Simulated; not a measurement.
One geometry of Cu(THT)(CN) (C5H8CuNS), several levels of theory.

```yaml
crystal:
  periodic: [false, false, false]
  atoms:
    - {symbol: Cu, position_ang: [1.025800, -1.079251, -1.815269]}
    - {symbol: S, position_ang: [1.053132, -1.116595, 0.401344]}
    - {symbol: C, position_ang: [-0.793756, -1.151325, 0.733328]}
    - {symbol: C, position_ang: [-1.174788, 0.260444, 1.199442]}
    - {symbol: C, position_ang: [-0.229489, 1.253856, 0.512989]}
    - {symbol: C, position_ang: [1.180755, 0.711120, 0.727093]}
    - {symbol: H, position_ang: [-0.985059, -1.933609, 1.492697]}
    - {symbol: H, position_ang: [-1.293572, -1.439462, -0.210896]}
    - {symbol: H, position_ang: [-2.239905, 0.468414, 0.970154]}
    - {symbol: H, position_ang: [-1.055384, 0.335710, 2.301395]}
    - {symbol: H, position_ang: [-0.445241, 1.305603, -0.576459]}
    - {symbol: H, position_ang: [-0.328834, 2.278800, 0.926451]}
    - {symbol: H, position_ang: [1.943002, 1.128499, 0.042477]}
    - {symbol: H, position_ang: [1.525912, 0.836622, 1.773728]}
    - {symbol: C, position_ang: [0.943812, -0.971390, -3.652345]}
    - {symbol: N, position_ang: [0.873626, -0.887426, -4.826130]}
basis:
  gaussian: {orbitals: def2-TZVP, initial_orbitals: start.molden}
hamiltonian: {xc: r2scan, dispersion: d4}
scf: {omitted_lower_state_checks: [starts]}
output: {forces: true, orbitals: {seedname: orbitals}}
```

The file start.molden holds the orbitals of an earlier run on this structure, at another level or in another basis.

```sh
$ dft run in.yaml --threads 4 --pin off --events-out ev --progress --plain --max-ram 4787MiB
```

Shortened log:

```
Functional definition: r2SCAN
2121 factors; their error is unknown
mean field evaluation 1: about -62280.5805 eV, gradient 8.8e0 eV
mean field evaluation 2: about -62280.6828 eV, gradient 2.4e-1 eV
mean field evaluation 4: about -62280.6118 eV, gradient 8.4e-4 eV
mean field -62280.61183239 eV, -2288.7702695254 hartree, gradient 2.1e-5 eV, S^2 0.000000; 0 other end points of the search recorded, 0 dependent functions left out
reference -62280.61184967 eV, -2288.7702701605 hartree; 45, 45 occupied and 271, 271 virtual orbitals, 2121 factors
Total energy: -62280.73250875 eV, -2288.7747042998 hartree
Atom 0 at     1.025800    -1.079251    -1.815269 Å, force     0.063335    -0.063085     0.147439 eV/Å
Atom 1 at     1.053132    -1.116595     0.401344 Å, force    -0.343114     0.376737    -0.242192 eV/Å
Atom 2 at    -0.793756    -1.151325     0.733328 Å, force    -0.144633    -0.372817    -0.063022 eV/Å
Atom 3 at    -1.174788     0.260444     1.199442 Å, force    -0.233218     0.096408     0.263197 eV/Å
Atom 4 at    -0.229489     1.253856     0.512989 Å, force    -0.079325     0.240091    -0.213892 eV/Å
Atom 5 at     1.180755     0.711120     0.727093 Å, force     0.362495     0.078169     0.144926 eV/Å
Atom 6 at    -0.985059    -1.933609     1.492697 Å, force     0.096749     0.408687    -0.372509 eV/Å
Atom 7 at    -1.293572    -1.439462    -0.210896 Å, force     0.240049     0.172493     0.475562 eV/Å
Atom 8 at    -2.239905     0.468414     0.970154 Å, force     0.512717    -0.110018     0.079913 eV/Å
Atom 9 at    -1.055384     0.335710     2.301395 Å, force    -0.025269    -0.039687    -0.516524 eV/Å
Atom 10 at    -0.445241     1.305603    -0.576459 Å, force     0.090895    -0.046645     0.505675 eV/Å
Atom 11 at    -0.328834     2.278800     0.926451 Å, force     0.056895    -0.489562    -0.163077 eV/Å
Atom 12 at     1.943002     1.128499     0.042477 Å, force    -0.398754    -0.201422     0.327577 eV/Å
Atom 13 at     1.525912     0.836622     1.773728 Å, force    -0.190331    -0.056498    -0.503078 eV/Å
Atom 14 at     0.943812    -0.971390    -3.652345 Å, force    -0.113963     0.130932    -1.646514 eV/Å
Atom 15 at     0.873626    -0.887426    -4.826130 Å, force     0.105473    -0.123783     1.776519 eV/Å
Dipole moment:    -0.390154     0.393992     2.162884 e Å
Checks for a lower state left out: starts
```

Run time 11 s (4 threads of Arm Neoverse V2 on a shared host).

The first input with `gaussian: {orbitals: def2-SVP, initial_orbitals: start.molden}`, `hamiltonian: {xc: pbe0, dispersion: d4}`, `output: {orbitals: {seedname: orbitals}}` (abridged; 3.3 s):

```
Functional definition: PBE0
mean field -62249.08513322 eV, -2287.6116847003 hartree, gradient 4.8e-5 eV, S^2 0.000000
Total energy: -62249.48852704 eV, -2287.6265091498 hartree
Checks for a lower state left out: starts
```

As the first input, with `hamiltonian: {xc: {name: r2SCAN0}, dispersion: d4}`, `output: {orbitals: {seedname: orbitals}}` (abridged; 12 s):

```
Functional definition: r2SCAN0
mean field -62278.07374110 eV, -2288.6769963908 hartree, gradient 2.5e-5 eV, S^2 0.000000
Total energy: -62278.21582778 eV, -2288.6822179802 hartree
Checks for a lower state left out: starts
```

Geometry: PBE-D4/def2-SVP.
